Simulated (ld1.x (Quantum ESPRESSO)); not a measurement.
## Logarithmic derivatives: lanthanum, TM semilocal

* Element: La
* Generator: ld1.x (Quantum ESPRESSO) 7.5
* Type: norm-conserving Troullier–Martins (semilocal form)
* Functional: PBE
* Relativity: non-relativistic
* Frozen core: [Kr] 4d10
* Valence charge: 11
* Reference configuration: 4f0 5s2 5p6 5d1 6s2 6p0
* Partial waves: 5p (bound): rc 2.05 bohr; 5d (bound): rc 3.30 bohr; 4f (bound, empty): rc 1.90 bohr; 5s (bound): rc 2.00 bohr
* Local potential: the s channel
* Core correction: none

Occupied shells without a wave of their own: 6s. They enter only through the test configuration that unscreens the potential.

The phase is arctan(r·u′/u) with u = r·R(r), unwrapped; energies in Ry, scanned from -5 to 5 Ry. A pole is an energy at which the radial function vanishes at the test radius. The pseudo phase is shifted by a multiple of π to meet the all-electron one at the reference energy, and phase errors are pseudo minus all-electron; the curves can meet again beyond the range given. Levels narrower than the energy grid can be missing from the lists of poles.

| channel | radius (bohr) | reference energy (Ry) | poles, all-electron | poles, pseudo | unbroken range about the reference energy with phases within 0.05 rad | phase error 1 Ry above the reference energy (rad) |
| --- | --- | --- | --- | --- | --- | --- |
| s | 3.58 | -2.64 | -2.61, 1.53 | -2.61, 1.33 | below -0.4 | -0.001 |
| p | 3.58 | -1.64 | -1.57, 2.28 | -1.57, 2.17 | below 0.3 | -0.002 |
| d | 3.58 | -0.27 | 0.10, 3.81 | 0.10, 3.66 | below 1.4 | -0.003 |
| f | 3.58 | -0.57 | -0.56, 2.13 | -0.56, 2.38 | below 0.6 | +0.022 |

Phases in the s channel:

```
E (Ry)  all-electron  pseudo
 -5.00         1.435   1.435
 -4.48         1.425   1.425
 -3.96         1.413   1.413
 -3.44         1.394   1.394
 -2.92         1.349   1.349
 -2.40        -1.736  -1.736
 -1.88        -1.796  -1.797
 -1.36        -1.862  -1.863
 -0.84        -1.994  -2.001
 -0.32        -2.477  -2.542
  0.20        -4.075  -4.169
  0.72        -4.532  -4.569
  1.24        -4.668  -4.697
  1.76        -4.742  -4.777
  2.28        -4.805  -4.862
  2.80        -4.881  -5.026
  3.32        -5.027  -5.943
  3.84        -5.621  -7.488
  4.36        -7.283  -7.709
  4.88        -7.628  -7.790
```

Time and hardware: the run behind this needed 1.5 s (wall time) on one thread (processor not recorded).
